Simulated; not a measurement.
Li2+, 1 electrons, occupied as 1s1. All-electron calculation, scalar-relativistic Kohn-Sham, MS2 meta-GGA, spin-polarised, spherical densities, finite nucleus; open shells are filled with parallel spins first; meta-GGA in the generalised Kohn-Sham scheme; Fermi nuclear charge, rms radius 2.444 fm. Program: a radial shooting solver on a logarithmic mesh with Libxc functionals.

Radial electron density D(r) = 4 pi r^2 rho(r):

```
   r/bohr * D(r) (the largest magnitude, 1.62, reaches the edge; | marks zero)
   0.0359 |   *
  0.03858 |   *
  0.04179 |    *
  0.04491 |     *
  0.04826 |     *
  0.05228 |      *
  0.05618 |       *
  0.06086 |         *
  0.06541 |          *
  0.07085 |           *
  0.07614 |             *
  0.08249 |              *
  0.08864 |                *
  0.09603 |                  *
   0.1032 |                    *
   0.1118 |                       *
   0.1201 |                         *
   0.1291 |                           *
   0.1399 |                              *
   0.1503 |                                 *
   0.1628 |                                    *
    0.175 |                                      *
   0.1895 |                                         *
   0.2037 |                                            *
   0.2207 |                                               *
   0.2371 |                                                 *
   0.2569 |                                                   *
   0.2761 |                                                    *
   0.2967 |                                                     *
   0.3214 |                                                      *
   0.3454 |                                                      *
   0.3741 |                                                     *
   0.4021 |                                                    *
   0.4356 |                                                  *
   0.4681 |                                               *
   0.5071 |                                            *
   0.5449 |                                        *
   0.5903 |                                    *
   0.6344 |                                *
   0.6872 |                           *
   0.7385 |                       *
   0.7936 |                   *
   0.8597 |               *
   0.9239 |           *
    1.001 |        *
    1.076 |      *
    1.165 |    *
    1.252 |  *
    1.356 | *
    1.458 |*
    1.579 |*
    1.697 *
    1.838 *
    1.976 *
```

D(r) has 1 maximum, at r = 0.332 bohr.

Run time: the calculation behind this took 0.02 s (wall time) on one thread of Intel Xeon Platinum 8488C. The host was shared with other jobs, which can slow a run.
